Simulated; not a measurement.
A set of 12 reactions (atomization), with CCSD(T)/CBS values in kJ/mol:

```json
{"reaction": "`N[SiH](O)CBr` → Br• + C• + 6 H• + N• + O• + Si•", "ΔE": "3919.7"}
{"reaction": "`O=C=[N][GeH]([F])[Cl]` → C• + Cl• + F• + Ge• + H• + N• + O•", "ΔE": "2844.1"}
{"reaction": "`[F][SnH][F]`• → 2 F• + H• + Sn•", "ΔE": "1118.2"}
{"reaction": "`OCO` → C• + 4 H• + 2 O•", "ΔE": "2598.9"}
{"reaction": "`C[SiH2]`• → C• + 5 H• + Si•", "ΔE": "2223.6"}
{"reaction": "`SC#C[TeH]` → 2 C• + 2 H• + S• + Te•", "ΔE": "2052.4"}
{"reaction": "`[OH][In][Br]`• → Br• + H• + In• + O•", "ΔE": "1043.0"}
{"reaction": "`OC(F)Cl` → C• + Cl• + F• + 2 H• + O•", "ΔE": "2144.1"}
{"reaction": "`C=[N][In]([NH2])[SiH2]CF` → 2 C• + F• + 8 H• + In• + 2 N• + Si•", "ΔE": "5074.8"}
{"reaction": "`[SiH3]/C=C/Br` → Br• + 2 C• + 5 H• + Si•", "ΔE": "3112.5"}
{"reaction": "`C[O][Ge]([O]C)([O]C)[O]C` → 4 C• + Ge• + 12 H• + 4 O•", "ΔE": "8091.6"}
{"reaction": "`[CH3][Al]1[CH2][Zn]1` → Al• + 2 C• + 5 H• + Zn (atom)", "ΔE": "2736.7"}
```

Gas-phase electronic energies from the program, PBE0-D4/def2-TZVP geometries. CCSD(T)/CBS is the MP2 limit (def2-TZVPP, def2-QZVPP) plus CCSD(T) − MP2 in def2-TZVPP, frozen cores. Small cases extrapolate CCSD(T) itself. Functionals use def2-TZVPP. B3LYP here is the variant with VWN-RPA as its local correlation; programs differ in this. Open shells (•) are unrestricted, without spin–orbit coupling. Spin–orbit coupling would lower the free atoms: a little for Al, C, Cl, F, O, S, Si; clearly for Br, Ge; strongly for In, Sn, Te. def2 core potentials past Kr. Bonds to Br, Ge, In, Sn, Te, Zn are less sure, by a few kJ/mol each and by 10 to 20 or more in all where they break to atoms, as the def2 sets lack core-valence functions. Scalar relativity is left out up to krypton. Each species was taken in one conformer, which may not be the lowest.

Q: Give the mean, mean absolute and largest difference (level minus CCSD(T)/CBS, kJ/mol) for: PBE-D4, B3LYP-D4, ωB97X-V, ωB97M-V, PBE0, B3LYP, HF/def2-TZVPP, MP2/def2-TZVPP, SCS-MP2/def2-TZVPP, HF/def2-QZVPP, SCS-MP2/def2-QZVPP, HF/CBS(def2), MP2/CBS(def2), CCSD/CBS(def2). (Estimate.)

A: the program gave:
```
             level    mean  mean absolute  largest
            PBE-D4    68.9           68.9    144.1
          B3LYP-D4   -16.5           18.1    -46.6
           ωB97X-V     0.8            9.8     27.6
           ωB97M-V    -4.5            9.3    -22.7
              PBE0   -25.3           26.3    -84.4
             B3LYP   -45.3           45.3   -124.2
     HF/def2-TZVPP  -941.5          941.5  -2353.4
    MP2/def2-TZVPP   -24.7           37.5    -94.1
SCS-MP2/def2-TZVPP   -50.3           50.3    -99.6
     HF/def2-QZVPP  -935.9          935.9  -2343.4
SCS-MP2/def2-QZVPP     9.8           16.5     58.9
      HF/CBS(def2)  -935.0          935.0  -2341.8
     MP2/CBS(def2)    65.5           67.0    152.7
    CCSD/CBS(def2)   -58.1           58.1   -126.6
```

The largest T1 diagnostic in the set is 0.018, for `[CH3][Al]1[CH2][Zn]1` (customary mark 0.02).

CCSD(T)/CBS is a level of theory with its own doubt, and the functionals carry their triple-zeta basis error, so these figures describe this set and don't rank the functionals.

Wall-clock times of runs on species here (4 to 21 atoms): PBE-D4/def2-TZVPP single point (12 runs), 1.1 to 4.5 s each on 2 to 4 threads, plus one NVIDIA H100 GPU for 2 of the runs; B3LYP-D4/def2-TZVPP single point (12 runs), 1.3 to 9.5 s each on 2 to 4 threads, plus one NVIDIA H100 GPU for 2 of the runs; wB97X-V/def2-TZVPP single point (12 runs), 2.7 to 15 s each on 2 to 4 threads, plus one NVIDIA H100 GPU for 2 of the runs; MP2/def2-QZVPP single point (8 runs), 4.2 to 33 s each on 2 to 4 threads, plus one NVIDIA H100 GPU for 3 of the runs; PBE0-D4/def2-TZVP relaxation (12 runs), 6 to 71 s each on 2 to 4 threads, plus one NVIDIA H100 GPU for 3 of the runs; PBE0-D4/def2-TZVP vibrational analysis (8 runs), 43 s to 3.6 min each on 2 to 4 threads, plus one NVIDIA H100 GPU for one of the runs. They ran on various AMD EPYC and Arm Neoverse processors (where recorded). Some hosts and some GPUs were shared, and the program was a development build.
